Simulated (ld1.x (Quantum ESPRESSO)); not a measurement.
## Logarithmic derivatives: Tm (Z = 69), PAW

- Element: thulium
- Generator: ld1.x (Quantum ESPRESSO) 7.5
- Type: PAW
- Functional: PBEsol
- Relativity: fully relativistic
- Frozen core: [Kr] 4d10
- Valence charge: 23
- Reference configuration: 4f13 5s2 5p6 5d0 6s0 6p0 (charge +2)
- Partial waves: 5s (bound): rcut 1.75, rcutus 2.45 bohr; 6s (bound, empty): rcut 1.75, rcutus 2.45 bohr; 5p (bound): rcut 1.90, rcutus 2.30 bohr; 6p (bound, empty): rcut 1.90, rcutus 2.30 bohr; 5d (bound, empty): rcut 2.40, rcutus 2.60 bohr; 5d channel at -0.55 Ry: rcut 2.40, rcutus 2.60 bohr; 4f (bound): rcut 0.75, rcutus 0.80 bohr; 4f channel at 1.1 Ry: rcut 0.75, rcutus 0.80 bohr
- Local potential: all-electron potential smoothed inside 2.25 bohr (lloc = -1)
- Core correction: Bessel-smoothed model core inside 0.65 bohr
- Augmentation charge: PSQ, inside the norm-conserving radii

Open shells are filled in proportion to 2j + 1 (rel_dist='average').

The phase is arctan(r·u′/u) with u = r·R(r), unwrapped; energies in Ry, scanned from -7 to 5 Ry. A pole is an energy at which the radial function vanishes at the test radius. The pseudo phase is shifted by a multiple of π to meet the all-electron one at the reference energy, and phase errors are pseudo minus all-electron; the curves can meet again beyond the range given. Levels narrower than the energy grid can be missing from the lists of poles.

**Question.** For each channel, where are the poles, and over which energies does the pseudopotential scatter like the atom?

**Answer.**

```
channel  radius (bohr)  reference energy (Ry)  poles, all-electron  poles, pseudo  unbroken range about the reference energy with phases within 0.05 rad  phase error 1 Ry above the reference energy (rad)
      s           2.85                  -1.09          -4.96, 1.39    -4.96, 1.44                                                              below 3.8                                             +0.002
   p1/2           2.85                  -0.79          -3.26, 2.52    -3.26, 1.48                                                             below -0.1                                             -0.066
   p3/2           2.85                  -0.74          -2.78, 3.00    -2.78, 1.05                                                             below -0.2                                             -0.324
   d3/2           2.85                  -1.00                -0.30    -0.30, 2.57                                                              below 1.6                                             +0.000
   d5/2           2.85                  -0.97                -0.23    -0.23, 1.91                                                              below 1.6                                             +0.000
   f5/2           2.85                  -1.34          -1.32, 2.72    -1.32, 2.73                                                              below 5.0                                             +0.000
   f7/2           2.85                  -1.25          -1.23, 2.75    -1.23, 2.75                                                        the whole range                                             +0.000
```

The ghost test of this file was not conclusive.

Phases in the d3/2 channel:

```json
{"E (Ry)": "-7.00", "all-electron": "1.427", "pseudo": "1.428"}
{"E (Ry)": "-6.48", "all-electron": "1.420", "pseudo": "1.421"}
{"E (Ry)": "-5.96", "all-electron": "1.412", "pseudo": "1.413"}
{"E (Ry)": "-5.44", "all-electron": "1.403", "pseudo": "1.404"}
{"E (Ry)": "-4.92", "all-electron": "1.391", "pseudo": "1.392"}
{"E (Ry)": "-4.40", "all-electron": "1.377", "pseudo": "1.378"}
{"E (Ry)": "-3.88", "all-electron": "1.359", "pseudo": "1.360"}
{"E (Ry)": "-3.36", "all-electron": "1.335", "pseudo": "1.335"}
{"E (Ry)": "-2.84", "all-electron": "1.298", "pseudo": "1.298"}
{"E (Ry)": "-2.32", "all-electron": "1.235", "pseudo": "1.235"}
{"E (Ry)": "-1.80", "all-electron": "1.090", "pseudo": "1.090"}
{"E (Ry)": "-1.28", "all-electron": "0.366", "pseudo": "0.366"}
{"E (Ry)": "-0.76", "all-electron": "-1.301", "pseudo": "-1.301"}
{"E (Ry)": "-0.24", "all-electron": "-1.591", "pseudo": "-1.591"}
{"E (Ry)": "0.28", "all-electron": "-1.714", "pseudo": "-1.714"}
{"E (Ry)": "0.80", "all-electron": "-1.829", "pseudo": "-1.829"}
{"E (Ry)": "1.32", "all-electron": "-2.015", "pseudo": "-2.024"}
{"E (Ry)": "1.84", "all-electron": "-2.546", "pseudo": "-2.797"}
{"E (Ry)": "2.36", "all-electron": "-3.821", "pseudo": "-4.455"}
{"E (Ry)": "2.88", "all-electron": "-4.343", "pseudo": "-5.096"}
{"E (Ry)": "3.40", "all-electron": "-4.514", "pseudo": "-6.837"}
{"E (Ry)": "3.92", "all-electron": "-4.599", "pseudo": "-7.458"}
{"E (Ry)": "4.44", "all-electron": "-4.652", "pseudo": "-7.618"}
{"E (Ry)": "4.96", "all-electron": "-4.690", "pseudo": "-7.693"}
```

Run time: the calculation behind this took 3.2 s of wall time on one thread (processor not recorded).
